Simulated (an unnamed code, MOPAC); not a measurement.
System: C5H10N, charge 0, multiplicity 2. SMILES: [NH]C1CCCC1

Atoms: C1, C2, C3, C4, C5, N6, H7, H8, H9, H10, H11, H12, H13, H14, H15, H16. Bonds: C1-C2, C1-C5, C1-H7, C1-H8, C2-C3, C2-H9, C2-H10, C3-C4, C3-H11, C3-H12, C4-C5, C4-N6, C4-H13, C5-H14, C5-H15, N6-H16.

Bond lengths (Å) and angles (degrees) optimised at PM3 with MOPAC; PM7 with MOPAC; MNDO with MOPAC; HF/6-31G* with the unnamed code; PBE/6-31G* with the unnamed code; B3LYP/LANL2DZ with the unnamed code, each started from the B3LYP-D3(BJ)/def2-TZVP structure (unnamed code) of the last column. A row stands for all coordinates that are equal there; 11 of 27 kinds are shown. 6-31G* holds six Cartesian d functions. At PM3 the structure is a saddle point. At PM7 the structure is a saddle point. No wavenumbers were computed at MNDO, PBE/6-31G*, B3LYP/LANL2DZ, so these may be saddle points.

```json
[
 {"coordinate": "C1-C2", "PM3": "1.527", "PM7": "1.542", "MNDO": "1.541", "HF/6-31G*": "1.553", "PBE/6-31G*": "1.560", "B3LYP/LANL2DZ": "1.567", "B3LYP-D3(BJ)/def2-TZVP": "1.553"},
 {"coordinate": "C1-C5", "PM3": "1.525", "PM7": "1.536", "MNDO": "1.542", "HF/6-31G*": "1.540", "PBE/6-31G*": "1.547", "B3LYP/LANL2DZ": "1.556", "B3LYP-D3(BJ)/def2-TZVP": "1.540"},
 {"coordinate": "C1-H7", "PM3": "1.106", "PM7": "1.103", "MNDO": "1.111", "HF/6-31G*": "1.085", "PBE/6-31G*": "1.104", "B3LYP/LANL2DZ": "1.097", "B3LYP-D3(BJ)/def2-TZVP": "1.091"},
 {"coordinate": "C1-H8", "PM3": "1.105", "PM7": "1.102", "MNDO": "1.111", "HF/6-31G*": "1.084", "PBE/6-31G*": "1.103", "B3LYP/LANL2DZ": "1.097", "B3LYP-D3(BJ)/def2-TZVP": "1.090"},
 {"coordinate": "C3-C4", "PM3": "1.539", "PM7": "1.553", "MNDO": "1.559", "HF/6-31G*": "1.537", "PBE/6-31G*": "1.557", "B3LYP/LANL2DZ": "1.560", "B3LYP-D3(BJ)/def2-TZVP": "1.546"},
 {"coordinate": "C3-H11", "PM3": "1.108", "PM7": "1.102", "MNDO": "1.111", "HF/6-31G*": "1.088", "PBE/6-31G*": "1.108", "B3LYP/LANL2DZ": "1.101", "B3LYP-D3(BJ)/def2-TZVP": "1.094"},
 {"coordinate": "C3-H12", "PM3": "1.105", "PM7": "1.101", "MNDO": "1.111", "HF/6-31G*": "1.084", "PBE/6-31G*": "1.102", "B3LYP/LANL2DZ": "1.096", "B3LYP-D3(BJ)/def2-TZVP": "1.089"},
 {"coordinate": "C4-N6", "PM3": "1.447", "PM7": "1.435", "MNDO": "1.445", "HF/6-31G*": "1.443", "PBE/6-31G*": "1.435", "B3LYP/LANL2DZ": "1.469", "B3LYP-D3(BJ)/def2-TZVP": "1.428"},
 {"coordinate": "C2-C1-C5", "PM3": "107.5", "PM7": "107.3", "MNDO": "108.2", "HF/6-31G*": "105.8", "PBE/6-31G*": "105.8", "B3LYP/LANL2DZ": "106.0", "B3LYP-D3(BJ)/def2-TZVP": "105.8"},
 {"coordinate": "C1-C5-C4", "PM3": "106.1", "PM7": "105.6", "MNDO": "107.6", "HF/6-31G*": "104.0", "PBE/6-31G*": "104.1", "B3LYP/LANL2DZ": "104.2", "B3LYP-D3(BJ)/def2-TZVP": "104.1"},
 {"coordinate": "C3-C4-C5", "PM3": "105.3", "PM7": "104.6", "MNDO": "106.8", "HF/6-31G*": "102.2", "PBE/6-31G*": "100.8", "B3LYP/LANL2DZ": "101.9", "B3LYP-D3(BJ)/def2-TZVP": "101.5"}
]
```

Mean signed difference of all 16 bond lengths from B3LYP-D3(BJ)/def2-TZVP: PM3 0.003 Å, PM7 0.006 Å, MNDO 0.012 Å, HF/6-31G* -0.005 Å, PBE/6-31G* 0.012 Å, B3LYP/LANL2DZ 0.012 Å.
